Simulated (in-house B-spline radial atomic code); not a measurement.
Cn3+: [Rn] 5f14 6d7 7s2

Level of theory: Dirac-Kohn-Sham PBE, spherical fractional occupations, Fermi nucleus of rms radius 6.07159 fm; calculated with a B-spline radial code for spherical atoms.

Z_r = [3n² - l(l+1)]/(2<r>); Z_e = n√(-2ε); the last column is Slater's effective charge. Values are occupation-weighted means over j. An effective charge above Z reflects the relativistic contraction of the inner shells.

| shell | electrons | ε (eV) | <r> (bohr) | Z_r | Z_e | Slater |
| --- | --- | --- | --- | --- | --- | --- |
| 1s | 2 | -191370 | 0.009826 | 152.66 | 118.60 | 111.70 |
| 2s | 2 | -38901 | 0.04028 | 148.97 | 106.94 | 107.85 |
| 2p | 6 | -30714 | 0.04014 | 124.55 | 95.02 | 107.85 |
| 3s | 2 | -10440 | 0.1068 | 126.43 | 83.10 | 100.75 |
| 3p | 6 | -8213.3 | 0.1145 | 109.15 | 73.71 | 100.75 |
| 3d | 10 | -6307.7 | 0.1083 | 96.99 | 64.59 | 90.85 |
| 4s | 2 | -3001 | 0.2292 | 104.70 | 59.41 | 84.25 |
| 4p | 6 | -2266.9 | 0.2536 | 90.70 | 51.63 | 84.25 |
| 4d | 10 | -1574.9 | 0.2664 | 78.82 | 43.03 | 72.85 |
| 4f | 14 | -1019.3 | 0.2534 | 71.03 | 34.62 | 61.45 |
| 5s | 2 | -800.62 | 0.4539 | 82.62 | 38.36 | 54.35 |
| 5p | 6 | -552.41 | 0.5181 | 70.45 | 31.86 | 54.35 |
| 5d | 10 | -307.97 | 0.5936 | 58.12 | 23.79 | 40.85 |
| 6s | 2 | -172.13 | 0.9282 | 58.18 | 21.34 | 22.35 |
| 5f | 14 | -109.42 | 0.7111 | 44.30 | 14.18 | 29.45 |
| 6p | 6 | -104.05 | 1.138 | 46.57 | 16.59 | 22.35 |
| 6d | 7 | -42.424 | 1.574 | 32.40 | 10.59 | 9.90 |
| 7s | 2 | -39.325 | 2.115 | 34.75 | 11.90 | 6.90 |

The least bound orbital is 7s1/2 at -39.33 eV, and it is also the most diffuse (<r> = 2.115 bohr). The part-filled 6d shell lies below the filled 7s shell in orbital energy.

Spin-orbit splittings of the orbital energies (j = l + 1/2 above j = l - 1/2 when positive): 2p 10840 eV, 3p 2619 eV, 3d 447.7 eV, 4p 745.5 eV, 4d 120.5 eV, 4f 35.41 eV, 5p 213 eV, 5d 30.16 eV, 5f 6.333 eV, 6p 44.66 eV, 6d 3.903 eV.

Time and hardware: the calculation behind this took 1.8 s of wall time on one thread (processor not recorded).
